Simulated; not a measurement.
Species: W I. Configuration: [Xe] 4f14 5d4 6s2. All-electron calculation, Dirac Kohn-Sham, PBE, spin-unpolarised, spherical densities, point nucleus; open shells fill j = l - 1/2 first. Program: a radial shooting solver on a logarithmic mesh with Libxc functionals.

Normalised radial functions P(r) = r R(r) (large component), r in bohr:

r,5p3/2
0.0009338,0.0009
0.001286,0.0017
0.001757,0.0030
0.002419,0.0054
0.003332,0.0096
0.004588,0.0170
0.006319,0.0295
0.008633,0.0492
0.01189,0.0803
0.01637,0.1246
0.02255,0.1798
0.03105,0.2322
0.04276,0.2497
0.05841,0.1868
0.08044,0.0084
0.1108,-0.2343
0.1526,-0.3553
0.2101,-0.1479
0.287,0.2960
0.3953,0.5283
0.5443,0.1505
0.7496,-0.5713
1.032,-1.0075
1.41,-0.8945
1.942,-0.4914
2.675,-0.1694
3.683,-0.0340
5.072,-0.0034
6.929,-0.0001
9.543,0.0000
13.14,0.0000

5p3/2: eigenvalue -40.003 eV, 3 radial nodes at r = 0.0814, 0.235, 0.584 bohr, <r> = 1.28 bohr, 90 % of the charge inside 1.88 bohr.

The calculation behind this took 0.23 s on one thread (processor not recorded).
